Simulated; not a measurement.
The numbers below are computed, except where a source is named.
Hs, 108 electrons, occupied as [Rn] 5f14 6d6 6f2 (not the ground configuration). Level of theory: scalar-relativistic Kohn-Sham, BLYP, spin-polarised, spherical densities, point nucleus; open shells are filled with parallel spins first (spin-orbit coupling, left out, can overturn this in heavy ions) (a radial shooting solver on a logarithmic mesh with Libxc functionals).

Unscreened Slater integrals over Kohn-Sham orbitals (hartree). They are taken over the spin-up orbitals.

F0(6f,6f): 0.088601
F2(6f,6f): 0.046634
F4(6f,6f): 0.030496
F6(6f,6f): 0.022358
F0(6f,6d): 0.11515
F2(6f,6d): 0.011369
F4(6f,6d): 0.0034136
G1(6f,6d): 0.0036906
G3(6f,6d): 0.0021814
G5(6f,6d): 0.0015150
F0(6f,5f): 0.11554
F2(6f,5f): 0.0024269
F4(6f,5f): 0.00034365
F6(6f,5f): 0.00015827
G0(6f,5f): 0.00015917
G2(6f,5f): 0.00017297
G4(6f,5f): 0.00013458
G6(6f,5f): 0.00010568
F0(6f,6p): 0.11541
F2(6f,6p): 0.0055755
G2(6f,6p): 0.00045143
G4(6f,6p): 0.00031908
F0(6d,6d): 0.47096
F2(6d,6d): 0.25028
F4(6d,6d): 0.16687
F0(6d,5f): 0.59122
F2(6d,5f): 0.17172
F4(6d,5f): 0.084928
G1(6d,5f): 0.064301
G3(6d,5f): 0.055184
G5(6d,5f): 0.043724
F0(6d,6p): 0.54701
F2(6d,6p): 0.26291
G1(6d,6p): 0.29017
G3(6d,6p): 0.18225
F0(5f,5f): 1.1252
F2(5f,5f): 0.56938
F4(5f,5f): 0.37750
F6(5f,5f): 0.27963
F0(5f,6p): 0.81162
F2(5f,6p): 0.33158
G2(5f,6p): 0.17278
G4(5f,6p): 0.13465
F0(6p,6p): 0.69427
F2(6p,6p): 0.38048

Derived for the open shells (J is the average intra-shell exchange parameter used in DFT+U). 6d: Racah B = F2/49 - 5 F4/441 = 0.003216 hartree, C = 35 F4/441 = 0.01324 hartree, C/B = 4.12, F4/F2 = 0.667, J = (F2 + F4)/14 = 0.02980 hartree. 6f: F4/F2 = 0.654, F6/F2 = 0.479, J = (286 F2 + 195 F4 + 250 F6)/6435 = 0.003865 hartree.

The run behind this took 0.77 s of wall time on one thread (processor not recorded).
